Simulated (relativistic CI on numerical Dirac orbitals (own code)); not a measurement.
## Energy levels of Fm⁷⁰⁺

Calculated at this level of theory: Dirac-Coulomb-Breit CI, separate exchange-only KLI orbitals for each configuration, model QED, unscaled Slater integrals (own radial code, finite nucleus).

Configurations in the expansion (outside the closed core [Ar]): 3d10 4s2, 3d10 4s 4p, 3d10 4p2, 3d10 4s 4d, 3d10 4s 4f, 3d10 4d2, 3d10 4p 4d, 3d10 4f2, 3d10 4p 4f, 3d10 4d 4f, 3d10 4s 5s, 3d10 4s 5p, 3d10 4s 5d, 3d10 4s 5f, 3d10 4s 5g, 3d10 4s 6s, 3d10 4s 6p, 3d10 4s 6d, 3d9 4s2 4p, 3d10 4s 6f, 3d10 4s 7s, 3d9 4s2 4d, 3d9 4s2 4f, 3d9 4s2 5s, 3d9 4s2 5p, 3d9 4s2 5d. Double excitations out of closed p, d and f shells are left out; levels of such configurations are missing from the list, as are those of other unlisted configurations, and high levels can miss mixing partners. These lack a partner that the ground configuration has and come out too high: 3d9 4s2 4p, 3d9 4s2 4d, 3d9 4s2 4f, 3d9 4s2 5s, 3d9 4s2 5p.

| No. | Configuration | Term | J | E (eV) | % | Lifetime (s) | jj configuration (%) |
| --- | --- | --- | --- | --- | --- | --- | --- |
| 1 | 3d10 4s2 | 1S | 0 | 0.00 | 100 |  | closed (100) |
| 2 | 3d10 4s 4p | 3P° | 0 | 153.28 | 100 |  | 4s 4p1/2 (100) |
| 3 | 3d10 4s 4p | 3P° | 1 | 165.96 | 70 | 1.94e-11 | 4s 4p1/2 (100) |
| 4 | 3d10 4p2 | 3P | 0 | 347.97 | 68 | 3.65e-12 | 4p1/2^2 (100) |
| 5 | 3d10 4s 4p | 3P° | 2 | 659.98 | 100 | 1.47e-09 | 4s 4p3/2 (100) |
| 6 | 3d10 4s 4p | 1P° | 1 | 685.71 | 70 | 9.98e-14 | 4s 4p3/2 (100) |
| 7 | 3d10 4p2 | 3P | 1 | 843.46 | 100 | 1.31e-13 | 4p1/2 4p3/2 (100) |
| 8 | 3d10 4p2 | 1D | 2 | 845.31 | 63 | 2.27e-13 | 4p1/2 4p3/2 (95) |
| 9 | 3d10 4s 4d | 3D | 1 | 914.17 | 100 | 1.04e-13 | 4s 4d3/2 (100) |
| 10 | 3d10 4s 4d | 3D | 2 | 922.54 | 68 | 8.08e-14 | 4s 4d3/2 (95) |
| 11 | 3d10 4s 4d | 3D | 3 | 1013.29 | 100 | 7.98e-13 | 4s 4d5/2 (100) |
| 12 | 3d10 4s 4d | 1D | 2 | 1026.42 | 68 | 6.06e-13 | 4s 4d5/2 (98) |
| 13 | 3d10 4p 4d | 3F° | 2 | 1075.17 | 75 | 6.43e-12 | 4p1/2 4d3/2 (100) |
| 14 | 3d10 4p 4d | 3D° | 1 | 1103.17 | 51 | 7.85e-14 | 4p1/2 4d3/2 (100) |
| 15 | 3d10 4p 4d | 3P° | 2 | 1189.85 | 48 | 7.42e-13 | 4p1/2 4d5/2 (100) |
| 16 | 3d10 4p 4d | 3F° | 3 | 1190.91 | 48 | 9.36e-13 | 4p1/2 4d5/2 (98) |
| 17 | 3d10 4s 4f | 3F° | 2 | 1272.83 | 100 | 9.88e-13 | 4s 4f5/2 (100) |
| 18 | 3d10 4s 4f | 3F° | 3 | 1274.88 | 70 | 1.26e-12 | 4s 4f5/2 (98) |
| 19 | 3d10 4s 4f | 3F° | 4 | 1302.72 | 100 | 2.09e-12 | 4s 4f7/2 (100) |
| 20 | 3d10 4s 4f | 1F° | 3 | 1310.51 | 68 | 1.71e-12 | 4s 4f7/2 (96) |
| 21 | 3d10 4p2 | 3P | 2 | 1353.31 | 65 | 6.72e-14 | 4p3/2^2 (99) |
| 22 | 3d10 4p2 | 1S | 0 | 1366.96 | 68 | 6.98e-14 | 4p3/2^2 (100) |
| 23 | 3d10 4p 4f | 3G | 3 | 1441.40 | 73 | 9.54e-13 | 4p1/2 4f5/2 (100) |
| 24 | 3d10 4p 4f | 3F | 2 | 1451.80 | 46 | 9.04e-13 | 4p1/2 4f5/2 (99) |
| 25 | 3d10 4p 4f | 3D | 3 | 1477.26 | 53 | 1.54e-12 | 4p1/2 4f7/2 (100) |
| 26 | 3d10 4p 4f | 3G | 4 | 1478.77 | 42 | 1.97e-12 | 4p1/2 4f7/2 (100) |
| 27 | 3d10 4p 4d | 3D° | 2 | 1593.26 | 52 | 5.97e-14 | 4p3/2 4d3/2 (100) |
| 28 | 3d10 4p 4d | 3P° | 0 | 1598.19 | 100 | 6.03e-14 | 4p3/2 4d3/2 (100) |
| 29 | 3d10 4p 4d | 3P° | 1 | 1600.19 | 57 | 6.00e-14 | 4p3/2 4d3/2 (100) |
| 30 | 3d10 4p 4d | 3F° | 3 | 1601.42 | 50 | 6.01e-14 | 4p3/2 4d3/2 (98) |
| 31 | 3d10 4p 4d | 3F° | 4 | 1681.49 | 100 | 1.38e-13 | 4p3/2 4d5/2 (100) |
| 32 | 3d10 4p 4d | 3P° | 2 | 1691.07 | 45 | 1.21e-13 | 4p3/2 4d5/2 (100) |
| 33 | 3d10 4p 4d | 3D° | 3 | 1707.77 | 64 | 1.06e-13 | 4p3/2 4d5/2 (99) |
| 34 | 3d10 4p 4d | 1P° | 1 | 1713.39 | 63 | 1.13e-13 | 4p3/2 4d5/2 (99) |
| 35 | 3d10 4d2 | 3F | 2 | 1839.60 | 70 | 5.35e-14 | 4d3/2^2 (100) |
| 36 | 3d10 4d2 | 3P | 0 | 1854.57 | 65 | 5.41e-14 | 4d3/2^2 (99) |
| 37 | 3d10 4d2 | 3F | 3 | 1931.82 | 78 | 1.06e-13 | 4d3/2 4d5/2 (78) |
| 38 | 3d10 4d2 | 1G | 4 | 1932.42 | 52 | 1.18e-13 | 4d3/2 4d5/2 (64) |
| 39 | 3d10 4d2 | 3P | 2 | 1938.97 | 38 | 1.01e-13 | 4d3/2 4d5/2 (81) |
| 40 | 3d10 4d2 | 3P | 1 | 1945.50 | 100 | 9.38e-14 | 4d3/2 4d5/2 (100) |
| 41 | 3d10 4p 4f | 3F | 3 | 1950.79 | 33 | 1.10e-13 | 4p3/2 4f5/2 (77) |
| 42 | 3d10 4p 4f | 3D | 2 | 1955.61 | 40 | 1.11e-13 | 4p3/2 4f5/2 (82) |
| 43 | 3d10 4p 4f | 3D | 1 | 1957.13 | 100 | 1.17e-13 | 4p3/2 4f5/2 (100) |
| 44 | 3d10 4p 4f | 3G | 4 | 1964.52 | 38 | 1.11e-13 | 4p3/2 4f5/2 (53) |
| 45 | 3d10 4p 4f | 3G | 5 | 1979.59 | 100 | 1.38e-13 | 4p3/2 4f7/2 (100) |

Energies count from the lowest computed level; ° marks odd parity; lifetimes are radiative, by E1, M1, E2, M2, E3 decay to levels of this space only; some are left blank where a channel outside the calculation adds to the decay or the decay crosses a small, uncertain gap. Filled j subshells are mostly left out of the jj labels.

The mean weight of the leading LS term, summed over parents, in these 45 levels is 70 %, and that of the leading jj configuration (from the same eigenvectors) 96 %, so jj coupling describes them better and the LS labels are nominal.

At this charge energies of transitions that change n are usually good to better than 1 %, and those within a shell (Δn = 0) to a few per cent.

LS names give the leading component of a level, which can be under half, so a name can repeat, a term be missing and a line seem to break the LS rules.

The run behind this took 2.5 s of wall time on one thread of Intel Xeon Platinum 8223CL (Skylake/Cascade Lake). The host was shared, so the time is rough.
